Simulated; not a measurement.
Gas-phase reaction in SMILES: C[Si-](C)O[SiH3] → C[SiH](C)O[SiH2-]
Structures are relaxed separately at B3LYP-D3(BJ)/def2-TZVP, one conformer each, not searched for the lowest. Frequencies are from the program.

Property: isomerisation energy (enthalpy at 298 K, with B3LYP-D3(BJ) rigid-rotor harmonic-oscillator terms), in kJ/mol. Valence correlation only, unless marked. Spin-orbit coupling is left out. No relativistic terms. Anions need diffuse functions: aug- sets have them; def2-D sets add few; the other sets have none. CBS marks a two-point X^-3 extrapolation of the correlation energy; Hartree-Fock from the larger set. The bracket is a focal-point correction in the basis named.

| level | program | isomerisation energy (kJ/mol) |
|---|---|---|
| BLYP-D3(BJ)/def2-TZVPD | unnamed code + dftd3 | -23.8 |
| BLYP/def2-TZVPD | unnamed code | -26.2 |
| r2SCAN/def2-TZVPD | unnamed code | -32.9 |
| PBE0-D3(BJ)/def2-TZVPD | unnamed code + dftd3 | -32.9 |
| PBE0-D4/def2-TZVP | unnamed code + dftd4 | -34.4 |
| BHLYP-D3(BJ)/def2-TZVPD | unnamed code + dftd3 | -31.2 |
| r2SCANh-D4/def2-TZVPD | unnamed code + dftd4 | -33.5 |
| r2SCANh/def2-TZVPD | unnamed code | -33.7 |
| wB97M-V/def2-TZVPD | unnamed code | -32.2 |
| B2GP-PLYP-D4/def2-TZVPD | unnamed code + dftd4 | -27.6 |
| B2GP-PLYP/def2-TZVPD | unnamed code | -28.1 |
| SCS-MP2/cc-pV(Q+d)Z | unnamed code | -26.1 |
| CCSD/cc-pV(D+d)Z | unnamed code | (withheld) |
| CCSD/aug-cc-pV(T+d)Z | unnamed code | -30.1 |
| CCSD/cc-pwCVTZ | unnamed code | -31.3 |
| CCSD/cc-pV(Q+d)Z | unnamed code | -31.5 |
| RI-MP2/CBS(aug-cc-pV(T+d)Z,aug-cc-pV(Q+d)Z)+[CCSD(T)-MP2]/aug-cc-pV(T+d)Z | unnamed code | (withheld) |

Some entries are withheld; supply them.


- CCSD/cc-pV(D+d)Z, isomerisation energy (kJ/mol): -30.9
- RI-MP2/CBS(aug-cc-pV(T+d)Z,aug-cc-pV(Q+d)Z)+[CCSD(T)-MP2]/aug-cc-pV(T+d)Z, isomerisation energy (kJ/mol): -29.3
